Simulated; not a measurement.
Values are calculated unless marked as measured or tabulated.
Fm89+, 11 electrons, occupied as [Ne] 3s1 (the NIST ground configuration). Level of theory: scalar-relativistic Kohn-Sham, Slater X-alpha with alpha = 0.619, spin-polarised, spherical densities, finite nucleus; open shells are filled with parallel spins first (spin-orbit coupling, left out, can overturn this in heavy ions); Fermi nuclear charge, rms radius 5.89 fm (estimated from 0.836 A^(1/3) + 0.57 fm) (a radial shooting solver on a logarithmic mesh with Libxc functionals).

Normalised radial functions P(r) = r R(r), r in bohr:

```
   r/bohr * 1s down, o 2s down (the largest magnitude, 7.94, reaches the edge; | marks zero, & curves that meet)
0.0005009                             |  o    *
0.0006898                             |   o     *
0.0009424                             |    o      *
 0.001298                             |     o        *
 0.001787                             |      o          *
 0.002442                             |       o            *
 0.003362                             |        o             *
  0.00463                             |        o                *
 0.006326                             |       o                  *
 0.008711                             |     o                    *
    0.012                             |  o                    *
  0.01639                           o |                  *
  0.02257                     o       |            *
  0.03108               o             |      *
  0.04246             o               |  *
  0.05848                o            |*
  0.08053                     o       *
     0.11                          o  *
   0.1515                            o*
   0.2086                             &
    0.285                             &
   0.3925                             &
```

1s down: eigenvalue -152008 eV, 0 radial nodes, <r> = 0.0120 bohr, 90 % of the charge inside 0.0224 bohr. 2s down: eigenvalue -36645 eV, 1 radial node at r = 0.0144 bohr, <r> = 0.0498 bohr, 90 % of the charge inside 0.0780 bohr.

The run behind this took 0.09 s of wall time on one thread (processor not recorded).
